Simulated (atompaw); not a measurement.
Pseudopotential generation for Sr: PAW (atompaw), PBE, scalar-relativistic.

strontium, PAW, made with atompaw 4.2.0.5 (PBE, scalar-relativistic). Core [Ar] 3d10, reference 4s2 4p6 4d0 5s1.5 5p0.5. Waves: 4s (bound): rc 1.95 bohr; 5s (bound): rc 2.70 bohr; 4p (bound): rc 1.85 bohr; 5p (bound): rc 2.70 bohr; 4d (bound, empty): rc 2.05 bohr; 4d channel at 0.4 Ry: rc 2.05 bohr. Local part: troulliermartins scheme with l = 3 at 0 Ry, radius 2.55 bohr. Core correction: smooth core density matched at 2.65 bohr. Augmentation charge: besselshape compensation charge, radius 2.00 bohr; PAW radius 2.70 bohr; waves and projectors: custom rrkj gramschmidtortho.

All-electron outer shells of the reference configuration (PBE, scalar-relativistic, ld1.x):

| shell | level (eV) | outermost node (bohr) | outermost maximum (bohr) |
| --- | --- | --- | --- |
| 3p | -256.84 | 0.19 | 0.43 |
| 3d | -128.71 | – | 0.38 |
| 4s | -41.58 | 0.59 | 1.19 |
| 4p | -23.48 | 0.61 | 1.33 |
| 5s | -3.87 | 1.65 | 3.67 |
| 4d | -1.74 | 0.65 | 2.06 |
| 5p | -1.57 | 1.96 | 4.83 |

Task: Does the generator finish with these settings?

Result: Yes, a potential is produced.

Task: Estimate the cutoffs (Ry, on a coarse ladder) from which the occupation-weighted sum of valence levels, in a spherical-Bessel basis at the reference potential, stays within 10 and 1 mRy of its value at 400 Ry.

Result: 21 Ry and 35 Ry.

Task: What does a ghost test show?

Result: No extra level below or beside the all-electron valence levels (s, p, d, f tested).

Task: Is the overlap operator S = 1 + Σ q|β⟩⟨β| positive definite (Bessel basis up to 400 Ry)?

Result: Yes: its lowest eigenvalue is 0.11 (p channel).

Task: Which valence shell sets the plane-wave cutoff?

Result: 4p: its level needs 25 Ry to come within 1 mRy, against 18 Ry for 5p.

Run time: the atompaw run behind this took 7 s of wall time on one thread (processor not recorded).
